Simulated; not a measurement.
Someone proposes this structure and relaxes it. BH3N (intended: SMILES B[NH]), torsions set: H3-B1-N2-H5 = 60 deg.

```xyz
5

B     -0.4158     0.1528     0.0984
N      0.8457    -0.1826     0.0639
H     -1.2857    -0.6421     0.0614
H     -0.7645     1.2862     0.1658
H      1.6203    -0.6144    -0.3893
```
Charge 0, spin multiplicity 2.

Method: frozen-core CCSD(T)/def2-TZVP, unrestricted.

After 13 energy evaluations the energy has fallen by 9.03 kJ/mol and the intended bonds are there. The end point (Cs): minimum. The set torsions now read 0°.

Final geometry:
```xyz
5

B     -0.4521     0.1916     0.0743
N      0.8361    -0.1402    -0.1151
H     -1.2681    -0.6998     0.0754
H     -0.7783     1.3353     0.2371
H      1.6624    -0.6870    -0.2715
```

At the end point <S²> of the reference = 0.77. Bonds are judged by distance (1.2 times the sum of covalent radii, 1.32 for bridging hydrogen, 1.5 where pieces are held stiffly; atoms across a flat four-ring of two O, N, S or halogen bridges, and doubly bridged s-block atoms, are not joined).
